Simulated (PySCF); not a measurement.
Ionisation energy of Rn³⁺ by level of theory

Rn³⁺ [Xe] 4f14 5d10 6s2 6p3 [6p1/2^2 6p3/2^1, M_J = 3/2] → Rn⁴⁺ [Xe] 4f14 5d10 6s2 6p2 [6p1/2^2, M_J = 0], as a difference of total energies. Calculation: PySCF 2.14, in x2c-QZVPPall-2c (16s16p12d7f1g, 182 functions); the two-component X2C-1e Hamiltonian. Correlated levels: [Kr] 4d10 4f14 frozen; the 46 highest virtual spinors dropped. "Screened" scales the spin-orbit matrix elements by Boettger's factors to mimic the two-electron term; Breit and QED terms are absent.

```json
{"method": "GHF (spin-free)", "ionisation energy (eV)": "40.281"}
{"method": "GMP2 (spin-free)", "ionisation energy (eV)": "40.926"}
{"method": "GHF (screened spin-orbit)", "ionisation energy (eV)": "37.474"}
{"method": "GMP2 (screened spin-orbit)", "ionisation energy (eV)": "38.142"}
```

How much does correlation contribute at GMP2 (screened spin-orbit)?

38.142 − (37.474) = 0.668 eV, measured against GHF (screened spin-orbit).

The spin-free rows relax to the high-spin LS determinant and lack the spin-orbit shift.

The labels give the starting determinants; with spin-orbit coupling the two ends relaxed to ⟨J²⟩ = 3.76, ⟨L²⟩ = 1.73, ⟨S²⟩ = 2.41 and ⟨J²⟩ = 0.00, ⟨L²⟩ = 1.54, ⟨S²⟩ = 1.54.

For comparison: 36.9 ± 1.7 eV (theoretical estimate listed by NIST; NIST Atomic Spectra Database, ionization energies).
